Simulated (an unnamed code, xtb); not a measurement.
One start relaxed at several levels (xtb for GFN2-xTB, else the unnamed code in def2-TZVP; the unnamed code runs restricted): C3H4O2 (intended: SMILES O=C1CCO1), unrefined distance-geometry conformer 3.

```xyz
9

O     -1.0061    -0.4947     2.1142
C     -0.3587    -0.2743     1.0574
C     -0.6416    -0.1028    -0.3967
C      0.8091     0.3044    -0.4350
O      1.0252    -0.0956     0.8896
H     -1.3789     0.6853    -0.6525
H     -0.8172    -1.1090    -0.8292
H      1.3893    -0.3053    -1.1776
H      0.9791     1.3921    -0.5702
```
Charge 0, spin multiplicity 1.

Bonds are judged by distance (1.2 times the sum of covalent radii, 1.32 for bridging hydrogen, 1.5 where pieces are held stiffly; atoms across a flat four-ring of two O, N, S or halogen bridges, and doubly bridged s-block atoms, are not joined).

```csv
level,first stationary point,lowering from it (kcal/mol),final structure,point group,C–C bonds (Å),C–O bonds (Å),C–H bonds (Å),lowest mode (cm⁻¹),"rough cost (core-s, shared machine)"
GFN2-xTB,minimum,0.0,same bonds,Cs,1.519 to 1.533,1.186 to 1.440,1.086 to 1.090,187,-
B3LYP (VWN5)-D3(BJ),minimum,0.0,same bonds,Cs,…,…,…,…,200
```

Question: Estimate the withheld B3LYP (VWN5)-D3(BJ) entries.

Answer: 
- B3LYP (VWN5)-D3(BJ), C–C bonds (Å): 1.526 to 1.533
- B3LYP (VWN5)-D3(BJ), C–O bonds (Å): 1.185 to 1.470
- B3LYP (VWN5)-D3(BJ), C–H bonds (Å): 1.088
- B3LYP (VWN5)-D3(BJ), lowest mode (cm⁻¹): 189
